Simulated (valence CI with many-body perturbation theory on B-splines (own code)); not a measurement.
# Lv XII: what the settings do

Computed by valence CI with perturbative core correlation (CI+MBPT): five valence electrons over a frozen Dirac-Fock core [Rn] 5f14, radial functions for each j: 6 s, 6 p, 5 d, 5 f, 1 g, with the one-electron correlation potential Σ1 (screened to all orders), the two-electron term Σ2, the three-electron term Σ3, Breit, model QED; selected single and double excitations, second order for the rest, scaled by the run's own slope (own B-spline code, finite nucleus).

No measured levels were compared; by estimate terms of the open shell hold to 2 to 4 % of their energy, and close levels can change places. Among the levels kept, up to 280 cm⁻¹ of a level comes from second order outside the variational space, and about a tenth of that is noise between levels of different J, which matters for small intervals. Only levels of the ground parity were solved; by the run's estimate the other parity begins above the list, which can be wrong where configurations are misplaced. The start configuration was taken from a lighter ion of the sequence.

The reference run has the lowest level (6d3/2^4 6d5/2) J=5/2 and an ionisation energy of 179.257 eV. Its largest variational space holds 9999 state functions.

Levels are named by their leading jj configuration (3d3/2^4 stands for four electrons in 3d with j = 3/2), which in mixed levels can hold well under half, so a name can repeat and another be missing. Letters in brackets count levels of one name in rising energy.

Changed runs:
A. cutoff of virtual states (hartree) 26912 → 1680; QED terms on → off
B. correlating orbitals by l 3 3 3 3 1 → 5 6 2 1 2
C. natural orbitals for correlation on → off; screening of Σ1 on → off
D. Davidson iteration limit 60 → 3 (bad on purpose)

Excitation energies of the reference run in cm⁻¹, and shifts in cm⁻¹:

```
                      Level  Reference       A       B       C     D
(6d3/2^3 6d5/2^2) J=5/2 [a]      42266    -140     +13   +1158  +0.1
(6d3/2^3 6d5/2^2) J=7/2 [a]      55991    -140     -14   +1461     0
(6d3/2^3 6d5/2^2) J=3/2 [a]      57250    -146    -3.4   +1507     0
   (6d3/2^3 6d5/2^2) J=11/2      59965    -136     -14   +1515     0
    (6d3/2^3 6d5/2^2) J=9/2      63689    -143     -30   +1606  +0.5
(6d3/2^3 6d5/2^2) J=5/2 [b]      65690    -158     -28   +1676  +0.5
    (6d3/2^3 6d5/2^2) J=1/2      67769    -183     -17   +1684     0
(6d3/2^3 6d5/2^2) J=7/2 [b]      72107    -146     -34   +1793  +1.4
(6d3/2^3 6d5/2^2) J=3/2 [b]      87310    -178     -25   +2289  -0.1
(6d3/2^2 6d5/2^3) J=5/2 [a]      98146    -281     +19   +2666     0
(6d3/2^2 6d5/2^3) J=7/2 [a]     106945    -290    -2.6   +2819  +0.1
   (6d3/2^2 6d5/2^3) J=11/2     110094    -281    -1.3   +2877  +0.3
     Ionisation energy (eV)    179.257  -0.022  +0.003  +0.192     0
```

Run D: The Davidson iterations stopped at their limit.

Cost: 5 timed runs behind this (1 unconverged or failed) lasted 2 to 2.5 min of wall time each (median 2.2 min), on one thread of Arm Neoverse V1. The hosts were shared with other jobs.
